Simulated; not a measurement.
Molecule: C$_{4}$H$_{8}$N (charge 0, doublet). It need not be the lowest isomer of its formula. SMILES: C1CCC1[NH]
Coordinates optimised at B3LYP-D3(BJ)/def2-TZVP:
```
C
H 1 1.0999
N 1 1.4168 2 111.42
H 3 1.0266 1 107.38 2 -53.63
C 1 1.5426 2 111.37 3 134.31
H 5 1.0893 1 117.54 2 -29.99
H 5 1.0903 6 109.23 1 125.86
C 5 1.5477 6 117.90 7 129.46
H 8 1.0887 5 117.35 6 -100.93
H 8 1.0903 9 108.74 5 -128.40
C 8 1.5468 9 116.83 10 -127.40
H 11 1.0890 8 118.80 9 101.99
H 11 1.0899 12 109.53 8 130.41
```
Charge 0, spin multiplicity 2.

Quantity: atomisation energy (electronic, to ground-state atoms), in eV. Cores are frozen in the correlated levels unless marked. Open shells are spin-unrestricted. No spin-orbit coupling. No relativistic terms. The coupled-cluster limit lacks core correlation, which all-electron functionals hold. CBS marks a two-point X^-3 extrapolation of the correlation energy; Hartree-Fock from the larger set. [CCSD(T)-MP2]/basis is that difference in the basis named.

| level | program | atomisation energy (eV) |
|---|---|---|
| HF/6-31G* | unnamed code | 38.30 |

Q: Estimate the value at RI-MP2/CBS(cc-pVTZ,cc-pVQZ)+[CCSD(T)-MP2]/cc-pVTZ as computed with an electronic-structure code.

A: 52.48 eV, so HF/6-31G* differs from it by -14.18 eV.
